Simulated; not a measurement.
Isoelectronic series with 59 electrons, each ion in its NIST ground configuration. Method: scalar-relativistic Kohn-Sham, LDA (Slater exchange, Perdew-Wang correlation), spin-polarised, spherical densities, finite nucleus; open shells are filled with parallel spins first (spin-orbit coupling, left out, can overturn this in heavy ions); Fermi nuclear charge, rms radius of each element as measured or else 0.836 A^(1/3) + 0.57 fm; computed with a radial shooting solver on a logarithmic mesh with Libxc functionals. Total energies (hartree) and orbital eigenvalues (hartree):

ion,configuration,E (hartree),4f down,4f up,4d down,4d up
W15+,[Kr] 4d10 4f11 5s2,-16052.5298,-12.72603,-12.85444,-20.42546,-20.55286
Au20+,[Kr] 4d10 4f12 5s1,-18840.4288,-20.52414,-20.64721,-29.62712,-29.74145
Po25+,[Kr] 4d10 4f13,-21906.0115,-29.83915,-29.89553,-40.40168,-40.45407
Ac30+,[Kr] 4d10 4f13,-25261.6019,-41.20032,-41.26408,-53.26470,-53.32246
Pu35+,[Kr] 4d10 4f13,-28926.4498,-54.17921,-54.25021,-67.80160,-67.86462
Es40+,[Kr] 4d10 4f13,-32926.2426,-68.76003,-68.83820,-84.01008,-84.07831

Run times: 6 timed runs behind this took 0.25 to 0.29 s of wall time each (median 0.26 s), on one thread (processor not recorded).
